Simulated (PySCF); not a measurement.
Spectrum to structure. Method: TDDFT PBE0/def2-SVPD, vertical, gas phase, core orbitals frozen in the response in PySCF. Geometries: GFN2-xTB, one conformer each.

| state | E (eV) | f | main configurations (H = HOMO, L = LUMO) |
| --- | --- | --- | --- |
| S1 | 3.99 | 0.0001 | H-1→L (97%) |
| S2 | 4.65 | 0.373 | H→L (97%) |
| S3 | 5.42 | 0.0003 | H→L+1 (99%) |
| S4 | 6.28 | 0.0096 | H-2→L (74%), H→L+3 (23%) |
| S5 | 6.50 | 0.0000 | H→L+2 (90%) |
| S6 | 6.57 | 0.0079 | H-1→L+1 (96%) |

Triplets computed (Tamm–Dancoff): 2.96, 3.52 eV.

Orbital energies (eV): HOMO-3 -10.28, HOMO-2 -8.71, HOMO-1 -7.33, HOMO -6.56, LUMO -1.44, LUMO+1 -0.02, LUMO+2 1.00.

Question: Which candidate is it? All have the formula C6H6O3.
A. `O1[C@H](C)C(C=CC1=O)=O`
B. `O=CCC(=O)OC1=CC1`
C. `C1=C(C(CC1=O)=O)CO`
D. `CC(=O)c1ccc(O)o1`

Answer: D. Its S1 lies at 3.99 eV; the nearest of the others has S1 at 4.26 eV. S1 is HOMO-1→LUMO (97%). Löwdin shares by element: HOMO carbon 56% or more, oxygen 13% or more (atoms not listed hold the other 32%); LUMO carbon 48% or more, oxygen 20% or more (atoms not listed hold the other 33%). At the same level the other candidates give, for their lowest levels:
- `O=CCC(=O)OC1=CC1`: 4.26 eV (f 0.006); 4.91 eV (f 0.068); 5.42 eV (f 0.014); 5.67 eV (f 0.089); 6.12 eV (f 0.008); T1 3.62 eV; HOMO -7.24, LUMO -1.58 eV
- `O=C1C=C(CO)C(=O)C1`: 3.02 eV (f 0.000); 3.80 eV (f 0.000); 4.93 eV (f 0.045); 5.23 eV (f 0.005); 5.63 eV (f 0.251); T1 2.60 eV; HOMO -7.59, LUMO -2.86 eV
- `C[C@H]1OC(=O)C=CC1=O`: 3.26 eV (f 0.001); 3.97 eV (f 0.001); 5.14 eV (f 0.024); 5.74 eV (f 0.232); 5.89 eV (f 0.081); T1 2.80 eV; HOMO -8.03, LUMO -3.03 eV

The values belong to the conformer `[CH3:1][C:2](=[O:3])[c:4]1[cH:5][cH:6][c:7]([OH:8])[o:9]1`: C1–C2–C4–C5 180°, H–O8–C7–C6 180°.

Timing: 4 timed runs behind this (TDDFT PBE0/def2-SVPD; inputs of 15 atoms) needed 41 s to 1.7 min of wall time each, on one thread of various AMD EPYC and Arm Neoverse processors (where recorded). Some hosts were shared, so the times are rough.
